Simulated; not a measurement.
Q: Ac LIII, configuration [Kr] 4d1 (the NIST ground configuration). Method: scalar-relativistic Kohn-Sham, LB94 model potential, spin-polarised, spherical densities, finite nucleus; open shells are filled with parallel spins first (spin-orbit coupling, left out, can overturn this in heavy ions); Fermi nuclear charge, rms radius 5.6697 fm; computed with a radial shooting solver on a logarithmic mesh with Libxc functionals. Some entries of the table are withheld. Estimate them.

orbital  occ.  eigenvalue (eV)  r(max) (bohr)
1s down     1        -110111.0       0.008610
1s up       1        -110110.9       0.008610
2s up       1        -22621.42        0.05073
2s down     1        -22620.97        0.05073
2p up       3        -19460.10        0.04297
2p down     3        -19459.77        0.04297
3s up       1        -7639.455         0.1426
3s down     1        -7639.221         0.1426
3p up       3        -6747.429         0.1442
3p down     3        -6747.235         0.1443
3d up       5        -5956.114         0.1173
3d down     5        -5955.320         0.1173
4s up       1        -3595.417         0.3030
4s down     1        -3593.355         0.3029
4p up       3        -3266.791            (1)
4p down     3        -3264.514            (2)
4d up       1        -2954.805            (3)
4d down     0        -2952.752            (4)

A: 
(1) 4p up r(max) (bohr): 0.3166
(2) 4p down r(max) (bohr): 0.3165
(3) 4d up r(max) (bohr): 0.3101
(4) 4d down r(max) (bohr): 0.3099

The run behind this took 0.18 s of wall time on one thread (processor not recorded).
